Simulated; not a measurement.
**A barrier at the coupled-cluster level**

Start structure (C2H7BO2, singlet), relaxed at PBE0-D4/def2-TZVP:

```
12
angstrom
B -0.6617 -0.4324 0.6669
C 0.6957 0.1451 0.1153
C 0.6510 0.6750 -1.3123
H -0.0780 1.4821 -1.4092
O -0.7922 -0.9495 1.9316
O -1.7726 -0.4338 -0.1202
H 1.4607 -0.6386 0.2015
H 1.0336 0.9357 0.7991
H 0.3525 -0.1075 -2.0129
H 1.6223 1.0596 -1.6324
H 0.0203 -0.9231 2.4394
H -2.5315 -0.8127 0.3332
```

The step: C₂H₇BO₂ ([CH3][CH2][B]([OH])[OH]) → BH₃O₂ ([OH][BH][OH]) + C₂H₄ (C=C); bonds formed: B1–H4; bonds broken: B1–C2, C3–H4. Program: an electronic-structure code. Basis: def2-TZVPP and def2-QZVPP. Cores are frozen in the correlated methods. Extrapolation: Hartree–Fock as exp(−7.88 √X), correlation as X^−2.97. Energies below are by CCSD(T) at an estimated basis limit (MP2 extrapolated from triple and quadruple zeta, plus CCSD(T) − MP2 in triple zeta).

**Question.** What are the electronic barrier and the energy of the step, from the start structure to the end structure? (An estimate is asked for; the value comes from the calculation.)

**Answer.** By the calculation: Barrier 3.048 eV; step energy 1.327 eV (uphill); reverse barrier, their difference, 1.721 eV. Barrier and step energy count from the start structure, the reverse barrier from the end structure.

The saddle point: One imaginary mode of 637i cm⁻¹.
```json
{"pair": "B1–H4", "start (Å)": "2.88", "saddle (Å)": "1.27", "end (Å)": "1.20"}
{"pair": "B1–C2", "start (Å)": "1.57", "saddle (Å)": "1.83", "end (Å)": "3.89"}
{"pair": "C3–H4", "start (Å)": "1.09", "saddle (Å)": "1.70", "end (Å)": "5.07"}
```

Zero-point energy (harmonic, PBE0-D4): ZPE is 2.720 eV at the start and 2.616 eV at the saddle, so the barrier goes from 3.048 to 2.945 eV.

T1 diagnostic: at most 0.013.

Labels in which every atom is bracketed show which atoms are joined, not bond orders.

For scale, one of the runs: CCSD(T)/def2-TZVPP, 253 basis functions (an equivalent command: `dft run in.yaml --threads 4`). Hardware: 4 CPU threads, shared host. Wall time 2.9 min; peak host memory 6 GiB.
